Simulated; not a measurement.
`BOC(O)[SiH3]`. Charge 0, multiplicity 1.

```xyz
12

B    -2.007   -0.664    0.208
O    -1.080    0.291    0.030
C     0.225   -0.006   -0.471
O     0.464    0.711   -1.635
Si    1.519    0.538    0.826
H    -1.758   -1.804   -0.089
H    -3.061   -0.325    0.656
H     0.273   -1.091   -0.648
H    -0.094    0.368   -2.342
H     1.415    2.001    1.038
H     1.230   -0.190    2.088
H     2.873    0.173    0.339
```

(1) What are the harmonic wavenumbers in cm⁻¹ at PBE0-D4/def2-TZVP (finite differences of forces, unscaled)? (An estimate is asked.)

(2) Is this a minimum?

(3) Give the ideal-gas thermochemistry at 298.15 K and 1 bar (rigid rotor, harmonic oscillator; point group C1, symmetry number 1).

Results:

(1) The program gave: 61, 127, 202, 254, 329, 360, 431, 524, 580, 638, 766, 900, 929, 940, 951, 1034, 1041, 1134, 1205, 1209, 1352, 1393, 1416, 2232, 2242, 2258, 2540, 2657, 2984, 3816.

(2) Yes, all 30 modes are real.

(3) Zero-point energy 218.4 kJ/mol; H(298) − E = 240.1 kJ/mol; entropy 347.8 J/(mol·K), of which translation 165.0, rotation 111.5, vibration 71.3; G(298) − E = 136.4 kJ/mol. Modes under 100 cm⁻¹ are hindered rotations or soft bends, so the harmonic entropy is rough.

Wall times of runs on this molecule (12 atoms): PBE0-D4/def2-TZVP relaxation, 28 s; PBE0-D4/def2-TZVP vibrational analysis, 2.7 min. They ran on 4 threads of Arm Neoverse V1. The hosts were shared, and the program was a development build.
